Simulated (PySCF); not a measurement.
**Trend along the halogens: MHg molecules**

HF with double-zeta basis sets in PySCF, for the lowest determinant that a PBE0 search found; no spin–orbit coupling. De refers to high-spin ground-configuration atoms. A positive dipole means M(−)Hg(+).

```csv
M,basis,reference,state (unpaired electrons),Re (Å),ωe (cm⁻¹),De (eV),μ (D)
F,def2-SVPD,UHF,doublet (σ ↑),2.047,495,0.37,4.25
I,def2-SVP,UHF,doublet (σ ↑),2.845,107,0.12,3.27
At,def2-SVP,UHF,doublet (σ ↑),3.011,64.7,0.04,2.53
```

The shortest bond is that of HgF (2.047 Å), the longest that of HgAt (3.011 Å).

The rows differ in basis set, which adds steps of its own.

Down a group the atoms grow and get heavier, so bonds lengthen and wavenumbers fall; this series shows no clear exception.

These are scalar-relativistic numbers at best; spin–orbit coupling would shift them, the dissociation energy most. Hartree–Fock leaves out correlation, which carries a large part of most bond energies and some tenths to 1 eV of ionisation energies. States were picked by a PBE0 search and need not be the measured ground states.
